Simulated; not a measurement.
Values are calculated unless marked as measured or tabulated.
All-electron atom: Yb+ in [Xe] 4f14 6s1.

Code: a radial shooting solver on a logarithmic mesh with Libxc functionals. Model: scalar-relativistic Kohn-Sham, BLYP, spin-unpolarised, spherical densities, finite nucleus; Fermi nuclear charge, rms radius 5.3108 fm.

Energy parts (eV):
part                      energy
total                 -382559.14
kinetic                416807.11
electron-nucleus      -941137.26
Hartree                149756.83
exchange-correlation    -7985.83

Orbitals (lengths in bohr, moments of r in powers of bohr; <r^-3> diverges for s and p1/2):
orbital	occ.	eigenvalue (eV)	<r^-3>	<r^4>
1s	2	-61240.48	-	7.556e-07
2s	2	-10381.79	-	0.0001161
2p	6	-9152.576	15980	0.00008915
3s	2	-2344.916	-	0.004344
3p	6	-1974.265	3485	0.004611
3d	10	-1522.477	458.1	0.003595
4s	2	-466.3785	-	0.1052
4p	6	-344.6898	790.9	0.1402
4d	10	-184.4373	87.46	0.2177
4f	14	-9.5838	12.29	2.921
5s	2	-61.5517	-	4.090
5p	6	-34.0504	94.81	9.264
6s	1	-9.3401	-	300.3

The highest occupied level is 6s at -9.340 eV. The density falls to 0.001 e/bohr^3 at r = 4.32 bohr.

The run behind this took 0.17 s of wall time on one thread (processor not recorded).
